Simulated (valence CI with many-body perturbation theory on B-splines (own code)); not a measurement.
**Hs LIX: key properties**

Level of theory: configuration interaction combined with many-body perturbation theory (CI+MBPT): four valence electrons over a frozen Dirac-Fock core [Kr] 4d10, a basis of 8 s, 8 p, 9 d, 9 f, 6 g, 3 h, 2 i functions for each j, with the one-electron correlation potential Σ1 (screened to all orders), the two-electron term Σ2, the three-electron term Σ3, Breit, model QED; selected single and double excitations, second order for the rest (own B-spline code, finite nucleus).

The last digits are not significant, and no measured levels were compared; by estimate large intervals hold to a few tenths of a per cent, small ones and those within an open d or f shell to about a per cent. Core correlation moves these levels by up to 15000 cm⁻¹, and in measured spectra 5 to 20 % of such shifts remained as error; rates that hang on mixing are uncertain with them. Only levels of the ground parity were solved; by the run's estimate the other parity begins above the list, which can be wrong where configurations are misplaced. The start configuration was taken from a lighter ion of the sequence.

Levels are named by their leading jj configuration (3d3/2^4 stands for four electrons in 3d with j = 3/2), which in mixed levels can hold well under half, so a name can repeat and another be missing.

Rates and lifetimes use the calculated energies. Strong lines usually hold to 10 to 20 %, long lifetimes can be off by a factor of two.

Q: What is the ground level?

A: (4f5/2^4) J=4, composition 40 % 4f⁴ ³H + 34 % 4f⁴ ⁵I + 10 % 4f⁴ ¹G, g = 0.791.

Q: How well does LS coupling describe the low levels?

A: Among the lowest 20 levels the leading LS term, summed over configurations, holds 39 % on average. For single configurations the figures are 39 % in LS and 97 % in jj coupling. Terms mix most in the J = 4 level at 55.90 eV, where the leading one holds 23 %.

Q: What is the ionisation energy?

A: 3580.2 eV.

Q: Name the longest-lived excited levels whose lifetime is computed, and their main decay.

A: (4f5/2^4) J=2 at 6.94 eV lives 24.4 s, mostly by E2 to (4f5/2^4) J=4; (4f5/2^3 4f7/2) J=8 at 39.17 eV lives 1.46 s, mostly by M1 to (4f5/2^3 4f7/2) J=7; (4f5/2^3 4f7/2) J=7 at 38.60 eV lives 246 ms, mostly by M1 to (4f5/2^3 4f7/2) J=6.

The calculation behind this took 4.2 min (wall time) on one thread of Arm Neoverse V1. The host was shared, so the time is rough.
